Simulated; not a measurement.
Ionisation ladder of niobium, from Nb22+ to Nb40+. Each ion is in the ground configuration listed by NIST, and IE = E(next ion) - E(this ion), with E = 0 for the bare nucleus. Calculated with a radial shooting solver on a logarithmic mesh with Libxc functionals: non-relativistic Kohn-Sham, LDA (Slater exchange, Perdew-Wang correlation), spin-unpolarised, spherical densities, point nucleus; relativity is left out, which matters for an element this heavy.

species  configuration  E (hartree)  IE, Delta-SCF (eV)  <r> HOMO (bohr)  IE, NIST (eV)       kind  error (eV)
Nb22+         [Ar] 3d1  -3461.55372              1000.6            0.356           1000     theory        +0.6
Nb23+             [Ar]  -3424.78408              1175.3            0.394           1176  semi-emp.        -0.7
Nb24+     [Ne] 3s2 3p5  -3381.59258              1233.6            0.390           1231  semi-emp.        +3.0
Nb25+     [Ne] 3s2 3p4  -3336.25843              1292.6            0.386           1294  semi-emp.        -1.1
Nb26+     [Ne] 3s2 3p3  -3288.75653              1352.2            0.382           1368  semi-emp.       -15.8
Nb27+     [Ne] 3s2 3p2  -3239.06438              1412.3            0.378           1439  semi-emp.       -26.7
Nb28+     [Ne] 3s2 3p1  -3187.16346              1472.7            0.375           1488  semi-emp.       -15.3
Nb29+         [Ne] 3s2  -3133.04208              1594.4            0.388           1626  semi-emp.       -31.5
Nb30+         [Ne] 3s1  -3074.44765              1649.5            0.385         1685.0  semi-emp.       -35.4
Nb31+             [Ne]  -3013.82837              4012.3            0.137           4020  semi-emp.        -7.8
Nb32+     [He] 2s2 2p5  -2866.38018              4182.3            0.135           4187  semi-emp.        -4.7
Nb33+     [He] 2s2 2p4  -2712.68285              4354.5            0.134           4369  semi-emp.       -14.5
Nb34+     [He] 2s2 2p3  -2552.65935              4528.4            0.132           4540  semi-emp.       -11.6
Nb35+     [He] 2s2 2p2  -2386.24289              4703.8            0.131           4815  semi-emp.      -111.2
Nb36+     [He] 2s2 2p1  -2213.38314              4879.6            0.129           5011  semi-emp.      -131.4
Nb37+         [He] 2s2  -2034.06010              5127.2            0.152           5265  semi-emp.      -137.8
Nb38+         [He] 2s1  -1845.63782              5264.7            0.151         5426.1     theory      -161.4
Nb39+             [He]  -1652.16318               22194           0.0370        22648.0     theory      -454.1
Nb40+              1s1   -836.55196               22764           0.0367        23388.9     theory      -625.1

Reference values: NIST Atomic Spectra Database (exp. = measured, semi-emp. = semi-empirical, theory = theoretical value adopted there). Errors are taken from the NIST values before rounding. The ionisation energy per charge of the ion left behind rises most, in proportion, at Nb39+ ([He]), from 134.99 to 554.85 eV. Against the entries that are not theoretical the mean signed error is -1.1 % and the largest -2.6 %. Relativity is left out here, which matters for elements this heavy. Spin polarisation and multiplet splitting are left out, so open shells lie too high by an amount that depends on their filling.

Beside tabulated values, note that spin-unpolarised runs miss the spin-polarisation part of the exchange energy of open shells.

Cost: 19 timed runs behind this needed 0.02 to 0.06 s of wall time each (median 0.04 s), on one thread (processor not recorded).
